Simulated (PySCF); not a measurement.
Numbering as in the mapped SMILES `[OH:1][B:2]([OH:3])[C:4]1=[CH:5][GeH2:6][CH:7]=[CH:8]1`; H(Xn) means a hydrogen on atom n.

Geometry: PBE0-D3(BJ)/def2-SVP; GIAO absolute shieldings from PySCF 2.14.0 with density-fitted response routines, gas phase, non-relativistic, averaged over equivalent atoms.

At PBE0/pcSseg-1 (195 basis functions, 34 s wall time on 1 thread of an Arm Neoverse V2, shared host):
```json
{"atoms": "O1/O3", "σ (ppm)": "218.8"}
{"atoms": "B2", "σ (ppm)": "77.3"}
{"atoms": "C4", "σ (ppm)": "22.6"}
{"atoms": "C8", "σ (ppm)": "26.3"}
{"atoms": "C5", "σ (ppm)": "27.5"}
{"atoms": "C7", "σ (ppm)": "51.9"}
{"atoms": "Ge6", "σ (ppm)": "1475.4"}
{"atoms": "H(C5)", "σ (ppm)": "23.61"}
{"atoms": "H(C8)", "σ (ppm)": "23.67"}
{"atoms": "H(C7)", "σ (ppm)": "24.91"}
{"atoms": "H(Ge6)", "σ (ppm)": "26.54"}
{"atoms": "H(O1)/H(O3)", "σ (ppm)": "28.37"}
```

**Question.** Estimate the result of repeating the calculation with KT3/pcSseg-1.

**Answer.** 
| atoms | σ at KT3/pcSseg-1 | change |
| --- | --- | --- |
| O1/O3 | 214.2 | -4.6 |
| B2 | 80.5 | +3.2 |
| C4 | 34.6 | +12.0 |
| C8 | 37.6 | +11.3 |
| C5 | 41.8 | +14.3 |
| C7 | 62.9 | +11.0 |
| Ge6 | 1480.6 | +5.2 |
| H(C5) | 24.06 | +0.45 |
| H(C8) | 23.91 | +0.24 |
| H(C7) | 25.27 | +0.36 |
| H(Ge6) | 26.78 | +0.24 |
| H(O1)/H(O3) | 28.67 | +0.30 |

The largest change is at C5 (alkene CH). Cost: 195 basis functions, 38 s wall time on 1 thread of an Arm Neoverse V2, shared host. The order of the carbon signals is the same at both levels.

Relativistic effects, spin–orbit coupling among them, are left out; they matter for Ge and for the light atoms bonded to it. A carbon bonded to boron is broadened by the quadrupolar boron nucleus and is often missing from a measured spectrum.
